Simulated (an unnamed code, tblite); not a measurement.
Removing and adding an electron: MoMe6 (C₆H₁₈Mo). The state is a singlet with charge 0. Geometry: r2SCAN-D4/def2-SVP. The unnamed code, gas phase; energy differences of separate SCF runs; the oxidised species was run as a doublet alone; the reduced species was run as a doublet alone.

```xyz
25

Mo   -0.034    0.114    0.192
C    -0.252   -1.966   -0.440
H     0.082   -2.219   -1.454
H    -1.337   -2.157   -0.360
H     0.269   -2.612    0.287
C    -0.634   -0.898    1.949
H    -1.525   -1.540    1.895
H    -0.845   -0.047    2.627
H     0.205   -1.477    2.373
C    -0.812    0.221   -1.847
H    -0.478   -0.549   -2.552
H    -0.474    1.210   -2.207
H    -1.915    0.225   -1.806
C    -1.504    1.632    0.279
H    -2.513    1.186    0.291
H    -1.472    2.433   -0.472
H    -1.307    2.069    1.279
C     1.690   -0.273   -1.094
H     2.177    0.687   -1.334
H     1.507   -0.829   -2.022
H     2.372   -0.858   -0.452
C     1.528    1.236    1.071
H     2.484    0.730    1.268
H     1.071    1.528    2.038
H     1.717    2.153    0.488
```

In the def2 sets Mo takes a core potential; there is no spin–orbit coupling. The xTB rows come from tblite.

| level | −HOMO (eV) | vertical IE (eV) | −LUMO (eV) | vertical EA (eV) | HOMO–LUMO gap (eV) | IE − EA (eV) | remarks |
| --- | --- | --- | --- | --- | --- | --- | --- |
| GFN1-xTB | 11.04 | 13.49 | 8.70 | 6.17 | 2.34 | 7.32 | – |
| GFN2-xTB | 9.60 | 12.06 | 7.21 | 4.68 | 2.39 | 7.38 | – |
| PBE-D4/def2-SVP | 5.72 | – | 2.92 | 0.54 | 2.80 | – | HOMO above zero (-1 doublet) |
| PBE-D4/def2-TZVP | 5.82 | 8.28 | 3.05 | – | 2.77 | – | – |
| PBE0-D4/def2-SVP | 6.92 | – | 2.06 | 0.83 | 4.86 | – | HOMO above zero (-1 doublet) |
| PBE0-D4/def2-TZVP | 6.96 | 8.54 | 2.14 | – | 4.82 | – | – |

Relaxing the oxidised species (r2SCAN-D4/def2-SVP) changes its energy by -0.39 eV at PBE-D4/def2-TZVP, so the adiabatic ionisation energy to this nearest minimum is 7.88 eV. At PBE0-D4/def2-TZVP it is 8.09 eV.  Relaxing the reduced species (r2SCAN-D4/def2-SVPD) changes its energy by -0.71 eV at PBE-D4/def2-SVP, so the adiabatic electron affinity to this nearest minimum is 1.25 eV. At PBE0-D4/def2-SVP it is 1.56 eV. The highest occupied level of the relaxed charge -1 doublet lies above zero (up to 0.98 eV). By energy differences its removal costs 1.25 eV (each at its own geometry, to the charge 0 singlet, at PBE-D4/def2-SVP); self-interaction error and the lack of diffuse functions both raise the level.     A HOMO above zero means that the electron is unbound at that level or that self-interaction error raises the level; the energy of removing that electron tells which. Raw xTB energy differences between charge states are shifted by several eV; the methods need an empirical correction for them. Sets without diffuse functions give affinities that are too small.

Wall-clock times with 25 atoms in the input: PBE-D4/def2-SVP single point in the unnamed code (3 runs), 3 to 6 s each on 4 threads; PBE0-D4/def2-SVP single point in the unnamed code (2 runs), 4.3 to 12 s each on 4 threads; PBE-D4/def2-TZVP single point in the unnamed code (3 runs), 6.5 to 11 s each on 4 threads; PBE0-D4/def2-TZVP single point in the unnamed code (2 runs), 8.5 to 39 s each on 4 threads. They ran on Arm Neoverse V2. Each time covers all that its run computed. The hosts were shared with other jobs. The unnamed code was a development build.
